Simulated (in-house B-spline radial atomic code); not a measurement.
# Ionising Th86+ with different functionals

Computed with an all-electron radial atomic-structure program (B-spline basis): scalar-relativistic (spin-free X2C) Hamiltonian, Fermi nucleus of rms radius 5.7848 fm, spin-polarised at highest spin, spherical fractional occupations for the functionals. The ionisation energy is the difference of two self-consistent energies, [He] 2s2 → [He] 2s1, without Breit or QED terms; ε is the level of the shell that loses the electron (its least bound occupied spin orbital). There is no spin-orbit coupling in this Hamiltonian.

```json
{"method": "LDA VWN5", "rung": "LDA", "ΔSCF (eV)": "30716.5", "-ε(2s) (eV)": "30546.2"}
{"method": "BLYP", "rung": "GGA", "ΔSCF (eV)": "?", "-ε(2s) (eV)": "?"}
{"method": "BP86", "rung": "GGA", "ΔSCF (eV)": "30746.9", "-ε(2s) (eV)": "30574.9"}
{"method": "OLYP", "rung": "GGA", "ΔSCF (eV)": "30739.8", "-ε(2s) (eV)": "30573.9"}
{"method": "PBE", "rung": "GGA", "ΔSCF (eV)": "?", "-ε(2s) (eV)": "?"}
{"method": "revTPSS", "rung": "meta-GGA", "ΔSCF (eV)": "30739.5", "-ε(2s) (eV)": "30578.4"}
{"method": "PBE0", "rung": "global hybrid", "ΔSCF (eV)": "30742.6", "-ε(2s) (eV)": "30612.0"}
```

Problem. What does BLYP give?

Solution. ΔSCF 30744.6 eV, and -ε(2s) = 30573.8 eV.

Problem. What does PBE give?

Solution. ΔSCF 30745.5 eV, and -ε(2s) = 30571.2 eV.

Problem. Among the functionals, which spreads more, the ΔSCF values or the orbital energies?

Solution. The orbital energies: ΔSCF values span about 30.4 eV and the orbital energies 65.8 eV.

Problem. How do they compare with the NIST value?

Solution. NIST lists 30680 eV ± 240 (tabulated theory, ground level to ground level). Errors run from +36.5 to +66.9 eV; all lie within about twice that uncertainty, so the table can't rank the methods.

Cost: 7 timed runs behind this took 0.05 to 0.15 s of wall time each (median 0.05 s), on one thread (processor not recorded).
